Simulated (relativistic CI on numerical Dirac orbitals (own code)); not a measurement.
**What each ingredient does to the levels of Pa⁸¹⁺**

Base calculation: Dirac-Coulomb-Breit CI, orbitals from a KLI potential per configuration, model QED (radiative potential, 1s self-energy scaled to tabulated hydrogen-like ionisation energies), unscaled Slater integrals.

Configurations in the expansion (outside the closed core 1s2): 2s2.2p6, 2s2.2p5.3s, 2s2.2p5.3p, 2s2.2p5.3d, 2s.2p6.3s, 2s.2p6.3p, 2s.2p6.3d, 2s2.2p5.4s, 2s2.2p5.4p, 2s2.2p5.4d, 2s2.2p5.4f, 2s2.2p4.3s2, 2s2.2p4.3s.3p, 2s2.2p5.5s, 2s2.2p4.3s.3d, 2s2.2p5.5p, 2s2.2p4.3p2, 2s2.2p5.5d, 2s2.2p5.5f, 2s2.2p5.5g, 2s.2p6.4s, 2s2.2p4.3p.3d, 2s.2p6.4p, 2s.2p5.3s2, 2s.2p6.4d, 2s2.2p4.3d2, 2s.2p6.4f, 2s.2p5.3s.3p, 2s.2p5.3s.3d, 2s.2p5.3p2, 2s.2p6.5s, 2s.2p5.3p.3d, 2s.2p6.5p, 2s.2p6.5d, 2s.2p6.5f, 2s.2p6.5g. Levels of other configurations are missing.

Variants: (1) QED terms removed. Shifts of the energy above 2s2.2p6 1S_0, in eV, for the lowest level and the first level of each name with at least 55 % of one term (blank where a level changes its place among those of its configuration and J or its character, or is not in the variant):

| Level | Base | Δ(1) |
| --- | --- | --- |
| 2s2.2p6 1S_0 | 0.0 | 0.0 |
| 2s2.2p5.3s 3P°_2 | 12585.6 | -4.3 |
| 2s2.2p5.3s 1P°_1 | 12597.3 | -4.4 |
| 2s2.2p5.3p 3D_3 | 13829.8 | +5.5 |
| 2s2.2p5.3p 1P_1 | 13830.9 | +5.5 |
| 2s2.2p5.3p 3P_2 | 13847.9 | +5.5 |
| 2s2.2p5.3p 1S_0 | 13925.3 | +5.5 |
| 2s2.2p5.3d 3P°_0 | 14037.8 | +8.0 |
| 2s2.2p5.3d 3P°_1 | 14050.2 | +7.9 |
| 2s2.2p5.3d 3F°_4 | 14268.1 | +7.4 |
| 2s2.2p5.3d 3D°_3 | 14291.3 | +7.4 |
| 2s2.2p5.3d 1P°_1 | 14326.8 | +7.4 |
| 2s2.2p5.3s 3P°_0 | 16289.2 | -4.9 |
| 2s2.2p5.3s 3P°_1 | 16292.4 | -5.0 |

At this charge energies of transitions that change n are usually good to better than 1 %, and those within a shell (Δn = 0) to a few per cent.

Ionisation energy from the two ground configurations alone: base 24651 eV; QED terms removed 24658.9 eV. The NIST ASD value (theoretical) is 24660 eV.

LS names give the leading component of a level, which can be under half, so a name can repeat, a term be missing and a line seem to break the LS rules.

Cost: of two timed runs behind this, the shorter took 0.88 s of wall time and the longer 2.2 s, on one thread (processor not recorded).
